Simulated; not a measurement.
System: AlH5S, charge 0, singlet. AlH5S (SMILES S.[AlH3]).
B3LYP-D3(BJ)/def2-TZVP minimum from the program:
```
Al
H 1 1.5882
H 1 1.5882 2 119.18
H 1 1.5892 2 118.58 3 158.15
S 1 2.5760 2 95.24 4 102.86
H 5 1.3447 1 98.16 2 -167.13
H 5 1.3447 6 93.02 1 -98.69
```

Hartree-Fock and CCSD correlation energies in hartree. Radicals and triplets start from unrestricted determinants; spin-orbit coupling is neglected. Correlated methods leave the cores frozen. No relativity.

```json
[
 {"basis": "cc-pV(T+d)Z", "X": "3", "E(HF)": "-642.37470", "E(corr, CCSD)": "-0.33889"},
 {"basis": "cc-pV(Q+d)Z", "X": "4", "E(HF)": "-642.38146", "E(corr, CCSD)": "-0.35733"},
 {"basis": "cc-pV(5+d)Z", "X": "5", "E(HF)": "-642.38278", "E(corr, CCSD)": "withheld"}
]
```

Q: Fit E(corr) = E∞ + A/X³ to X = 3 and 4, predict X = 5, and compare with the run.

A: A = (-0.33889 - (-0.35733))/(1/27 - 1/64) = 0.8612; E∞ = -0.35733 - A/64 = -0.37079; at X = 5, E∞ + A/125 = -0.36390. The run gave -0.36305, 0.85 mEh above the prediction. The same form on X = 4 and 5 gives E∞ = -0.36905, 1.73 mEh above the first estimate.
